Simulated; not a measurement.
Reactions of Cl₂H₃NOSi, SMILES `N[Si](O)(Cl)Cl`.

Computed with an electronic-structure code on PBE0-D4/def2-TZVP structures; ΔE is electronic, products minus reactants. CCSD(T)/CBS adds triple-zeta CCSD(T) − MP2 to the extrapolated MP2 energy (def2 sets, frozen cores). Small cases extrapolate CCSD(T) itself. Functionals use def2-TZVPP. No spin–orbit coupling; open shells (•) take unrestricted orbitals. Spin–orbit coupling would lower the free atoms: a little for Cl, F, O, Si. One conformer a species, not always the lowest.

| reaction | ωB97X-V (kcal/mol) | PBE0-D4 (kcal/mol) | CCSD(T)/CBS(def2) (kcal/mol) |
| --- | --- | --- | --- |
| `N[Si](O)(Cl)Cl` + H₂ → `N[SiH](Cl)Cl` + H₂O | 21.8 | 20.7 | 21.4 |
| `N[Si](O)(Cl)Cl` + `N[SiH2]F` → `N[SiH](F)[Si](N)(Cl)Cl` + H₂O | 28.0 | 24.3 | 27.8 |
| `N[Si](O)(Cl)Cl` + H• → `N[Si]([O])(Cl)Cl`• + H₂ | 16.9 | 16.4 | 19.3 |
| `N[Si](O)(Cl)Cl` → 2 Cl• + 3 H• + N• + O• + Si• | 702.8 | 695.5 | 703.7 |
| `N[Si](O)(Cl)Cl` + H–F → `O[Si](F)(Cl)Cl` + NH₃ | -18.4 | -16.9 | -17.6 |
| `N[Si](O)(Cl)Cl` + NH₃ → `N[Si](N)(Cl)Cl` + H₂O | 8.7 | 7.8 | 8.0 |
| `N[Si](O)(Cl)Cl` + HCl → `O[Si](Cl)(Cl)Cl` + NH₃ | -5.7 | -6.4 | -5.7 |
| `N[Si](O)(Cl)Cl` + F• → `N[Si]([O])(Cl)Cl`• + H–F | -13.1 | -15.3 | -13.0 |
| `N[Si](O)(Cl)Cl` + CH₄ → `C[Si](N)(Cl)Cl` + H₂O | 25.1 | 23.5 | 24.3 |
| `N[Si](O)(Cl)Cl` + CH₃OH → `CO[Si](O)(Cl)Cl` + NH₃ | -11.2 | -10.3 | -11.4 |

Largest T1 diagnostic: 0.024, for `N[Si]([O])(Cl)Cl`•.

Extrapolated directly: `N[Si](O)(Cl)Cl` → 2 Cl• + 3 H• + N• + O• + Si•.

Wall-clock times of runs on species here (2 to 12 atoms): PBE0-D4/def2-TZVPP single point (17 runs), 0.05 to 14 s each on 2 to 4 threads, plus one NVIDIA H100 GPU for 2 of the runs; PBE0-D4/def2-TZVP vibrational analysis (14 runs), 0.15 s to 4.5 min each on 2 to 4 threads. They ran on various AMD EPYC, Arm Neoverse and Intel Xeon processors (where recorded). Some hosts and some GPUs were shared with other jobs. The program was a development build.
